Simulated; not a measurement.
Reactions of `[SiH3][Al]([SiH3])[SiH3]`.

Program: an electronic-structure code. Geometries: PBE0-D4/def2-TZVP. ΔE: electronic, gas phase. CCSD(T)/CBS is the MP2 limit (def2-TZVPP, def2-QZVPP) plus CCSD(T) − MP2 in def2-TZVPP, frozen cores. This one scheme is used for every species, atoms too. Functionals use def2-TZVPP. B3LYP here is the variant with VWN-RPA as its local correlation; programs differ in this. No spin–orbit coupling; open shells (•) take unrestricted orbitals. Spin–orbit coupling would lower the free atoms: a little for Al, Si. Each species was taken in one conformer, which may not be the lowest.

```
                                                             reaction  HF/CBS(def2) (kJ/mol)  B3LYP-D4 (kJ/mol)  r2SCAN-D4 (kJ/mol)  CCSD(T)/CBS(def2) (kJ/mol)
`[SiH3][Al]([SiH3])[SiH3]` + `CF` → `F[CH2][Al]([SiH3])[SiH3]` + SiH₄                     28                 28                  33                          31
`[SiH3][Al]([SiH3])[SiH3]` + `C=N` → `C=[N][Al]([SiH3])[SiH3]` + SiH₄                    -90                -87                 -83                         -78
  `[SiH3][Al]([SiH3])[SiH3]` + CH₄ → `[CH3][Al]([SiH3])[SiH3]` + SiH₄                      9                 16                  20                          15
                      `[SiH3][Al]([SiH3])[SiH3]` → Al• + 9 H• + 3 Si•                   2750               3559                3568                        3573
 `[SiH3][Al]([SiH3])[SiH3]` + `BO` → `O[BH][Al]([SiH3])[SiH3]` + SiH₄                     40                 42                  44                          43
```

Largest T1 diagnostic: 0.018, for Al•.

Wall times of runs on species here (5 to 13 atoms): PBE0-D4/def2-TZVPP single point (10 runs), 0.25 to 6 s each on 2 to 4 threads, plus one NVIDIA H100 GPU for one of the runs; MP2/def2-QZVPP single point (5 runs), 9 to 36 s each on 4 threads. They ran on various AMD EPYC and Arm Neoverse processors (where recorded). Some hosts and some GPUs were shared with other jobs. The program was a development build.
